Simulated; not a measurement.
All-electron atom: neutral actinium in [Rn] 6d1 7s1 7d1 (not the ground configuration). Calculated with a radial shooting solver on a logarithmic mesh with Libxc functionals: Dirac Kohn-Sham, PBE, spin-unpolarised, spherical densities, point nucleus; open shells fill j = l - 1/2 first.

Spin-orbit splittings of the eigenvalues, e(l+1/2) - e(l-1/2), with zeta = 2 splitting/(2l+1) and mean radii in bohr:

| shell | occ. | splitting (eV) | zeta (eV) | <r> j=l-1/2 | <r> j=l+1/2 |
|---|---|---|---|---|---|
| 2p | 6 | 3251 | 2168 | 0.04832 | 0.05815 |
| 3p | 6 | 742.5 | 495.0 | 0.1455 | 0.1632 |
| 3d | 10 | 153.1 | 61.23 | 0.1410 | 0.1463 |
| 4p | 6 | 190.2 | 126.8 | 0.3365 | 0.3724 |
| 4d | 10 | 35.24 | 14.09 | 0.3710 | 0.3819 |
| 4f | 14 | 8.874 | 2.535 | 0.3761 | 0.3817 |
| 5p | 6 | 42.64 | 28.43 | 0.7480 | 0.8280 |
| 5d | 10 | 6.171 | 2.468 | 0.9449 | 0.9745 |
| 6p | 6 | 6.715 | 4.477 | 1.808 | 2.041 |
| 6d | 1 | 0.4501 | 0.1800 | 3.160 | 3.305 |
| 7p | 0 | 0.6841 | 0.4561 | 5.170 | 5.968 |
| 7d | 1 | 0.02322 | 0.009286 | 11.77 | 11.99 |

Cost: the calculation behind this took 0.23 s of wall time on one thread (processor not recorded).
